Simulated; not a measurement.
U+, configuration [Rn] 5f3 7s1.75 7p0.25 (fractional occupations, a model configuration).

Calculated with a radial shooting solver on a logarithmic mesh with Libxc functionals: scalar-relativistic Kohn-Sham, PW91, spin-polarised, spherical densities, finite nucleus; open shells are filled with parallel spins first (spin-orbit coupling, left out, can overturn this in heavy ions); Fermi nuclear charge, rms radius 5.8571 fm.

Energy parts (eV):
| part | energy |
|---|---|
| total | -760924.58 |
| kinetic | 893598.29 |
| electron-nucleus | -1924242.54 |
| Hartree | 282609.35 |
| exchange-correlation | -12889.68 |

Orbitals (lengths in bohr, moments of r in powers of bohr):
1s up: occ. 1; eigenvalue (eV) -115935.5; <1/r> 122.5
1s down: occ. 1; eigenvalue (eV) -115935.5; <1/r> 122.5
2s up: occ. 1; eigenvalue (eV) -21686.50; <1/r> 28.89
2s down: occ. 1; eigenvalue (eV) -21686.49; <1/r> 28.89
2p up: occ. 3; eigenvalue (eV) -18033.32; <1/r> 24.15
2p down: occ. 3; eigenvalue (eV) -18033.32; <1/r> 24.15
3s up: occ. 1; eigenvalue (eV) -5481.722; <1/r> 10.65
3s down: occ. 1; eigenvalue (eV) -5481.464; <1/r> 10.66
3p up: occ. 3; eigenvalue (eV) -4466.904; <1/r> 9.320
3p down: occ. 3; eigenvalue (eV) -4466.636; <1/r> 9.320
3d up: occ. 5; eigenvalue (eV) -3582.732; <1/r> 8.647
3d down: occ. 5; eigenvalue (eV) -3582.524; <1/r> 8.648
4s up: occ. 1; eigenvalue (eV) -1402.490; <1/r> 4.650
4s down: occ. 1; eigenvalue (eV) -1402.315; <1/r> 4.649
4p up: occ. 3; eigenvalue (eV) -1070.741; <1/r> 4.093
4p down: occ. 3; eigenvalue (eV) -1070.594; <1/r> 4.093
4d up: occ. 5; eigenvalue (eV) -735.7152; <1/r> 3.697
4d down: occ. 5; eigenvalue (eV) -735.5556; <1/r> 3.697
4f up: occ. 7; eigenvalue (eV) -380.6331; <1/r> 3.353
4f down: occ. 7; eigenvalue (eV) -380.3808; <1/r> 3.353
5s up: occ. 1; eigenvalue (eV) -317.8658; <1/r> 2.094
5s down: occ. 1; eigenvalue (eV) -316.9843; <1/r> 2.097
5p up: occ. 3; eigenvalue (eV) -215.4549; <1/r> 1.806
5p down: occ. 3; eigenvalue (eV) -214.2653; <1/r> 1.810
5d up: occ. 5; eigenvalue (eV) -107.3824; <1/r> 1.495
5d down: occ. 5; eigenvalue (eV) -105.8514; <1/r> 1.500
5f up: occ. 3; eigenvalue (eV) -11.7427; <1/r> 0.9258
5f down: occ. 0; eigenvalue (eV) -10.1086; <1/r> 0.9149
6s up: occ. 1; eigenvalue (eV) -56.3243; <1/r> 0.8977
6s down: occ. 1; eigenvalue (eV) -54.6211; <1/r> 0.8933
6p up: occ. 3; eigenvalue (eV) -31.5162; <1/r> 0.7177
6p down: occ. 3; eigenvalue (eV) -30.1459; <1/r> 0.7106
6d up: occ. 0; eigenvalue (eV) -9.3728; <1/r> 0.4495
6d down: occ. 0; eigenvalue (eV) -8.5696; <1/r> 0.4387
7s up: occ. 1; eigenvalue (eV) -10.4247; <1/r> 0.3433
7s down: occ. 0.75; eigenvalue (eV) -9.8067; <1/r> 0.3382
7p up: occ. 0.25; eigenvalue (eV) -6.1467; <1/r> 0.2579
7p down: occ. 0; eigenvalue (eV) -5.6915; <1/r> 0.2513

The highest occupied level is 7p up at -6.147 eV. The configuration is held as typed, so some empty levels lie below it. Spin moment in Bohr magnetons: 3.5. Summed over all electrons, <r^2> = 86.19 bohr^2, which gives a Langevin (diamagnetic) susceptibility term of -68.3 x 10^-6 cm^3/mol. The density falls to 0.001 e/bohr^3 at r = 5.03 bohr. The electron density at the nucleus is 6.767e+06 e/bohr^3 (large components only). The spin density at the nucleus is 44.07 e/bohr^3 (1s 0.15, 2s -0.64, 3s -5.66, 4s 5.52, 5s -26.52, 6s 17.46, 7s 53.77).

The calculation behind this took 0.37 s of wall time on one thread (processor not recorded).
